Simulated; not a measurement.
Tl, 81 electrons, occupied as [Xe] 4f14 5d10 6s1 6p1 6d1 (not the ground configuration). Calculated with a radial shooting solver on a logarithmic mesh with Libxc functionals: Dirac Kohn-Sham, BP86, spin-unpolarised, spherical densities, finite nucleus; open shells fill j = l - 1/2 first; Fermi nuclear charge, rms radius 5.4759 fm.

Spin-orbit splittings of the eigenvalues, e(l+1/2) - e(l-1/2), with zeta = 2 splitting/(2l+1) and mean radii in bohr:

| shell | occ. | splitting (eV) | zeta (eV) | <r> j=l-1/2 | <r> j=l+1/2 |
|---|---|---|---|---|---|
| 2p | 6 | 2066 | 1377 | 0.05588 | 0.06468 |
| 3p | 6 | 459.3 | 306.2 | 0.1674 | 0.1835 |
| 3d | 10 | 98.08 | 39.23 | 0.1595 | 0.1644 |
| 4p | 6 | 111.7 | 74.44 | 0.3931 | 0.4274 |
| 4d | 10 | 20.83 | 8.333 | 0.4334 | 0.4445 |
| 4f | 14 | 4.600 | 1.314 | 0.4645 | 0.4710 |
| 5p | 6 | 20.25 | 13.50 | 0.9414 | 1.036 |
| 5d | 10 | 2.226 | 0.8906 | 1.347 | 1.400 |
| 6p | 1 | 1.474 | 0.9830 | 3.000 | 3.410 |
| 6d | 1 | 0.01897 | 0.007589 | 9.048 | 9.223 |

Time and hardware: the run behind this needed 0.22 s on one thread (processor not recorded).
